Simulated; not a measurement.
Results of a calculation; reference values are marked as such.
Valence configurations of neutral francium (all share [Rn]). Code: a radial shooting solver on a logarithmic mesh with Libxc functionals. Model: Dirac Kohn-Sham, LDA (Slater exchange, Perdew-Wang correlation), spin-unpolarised, spherical densities, finite nucleus; open shells fill j = l - 1/2 first; Fermi nuclear charge, rms radius 5.6951 fm. Energies are relative to 7s1; eigenvalues in eV.

[
 {"valence": "7s1", "E (eV)": "0.000", "e(5f5/2)": "-", "e(6d3/2)": "-", "e(7p1/2)": "-", "e(7s1/2)": "-2.334"},
 {"valence": "6d0.5 7s0.5", "E (eV)": "0.973", "e(5f5/2)": "-", "e(6d3/2)": "-0.526", "e(7p1/2)": "-", "e(7s1/2)": "-2.459"},
 {"valence": "7p1", "E (eV)": "1.533", "e(5f5/2)": "-", "e(6d3/2)": "-", "e(7p1/2)": "-1.369", "e(7s1/2)": "-"},
 {"valence": "6d1", "E (eV)": "1.934", "e(5f5/2)": "-", "e(6d3/2)": "-0.653", "e(7p1/2)": "-", "e(7s1/2)": "-"},
 {"valence": "5f1", "E (eV)": "3.271", "e(5f5/2)": "-0.437", "e(6d3/2)": "-", "e(7p1/2)": "-", "e(7s1/2)": "-"}
]

NIST lists [Rn] 7s1 as the ground configuration; this level of theory agrees among the configurations tried. The energies are those of spherical spin-averaged densities, not of single terms.

Time and hardware: 5 timed runs behind this took 0.16 to 0.18 s of wall time each (median 0.17 s), on one thread (processor not recorded).
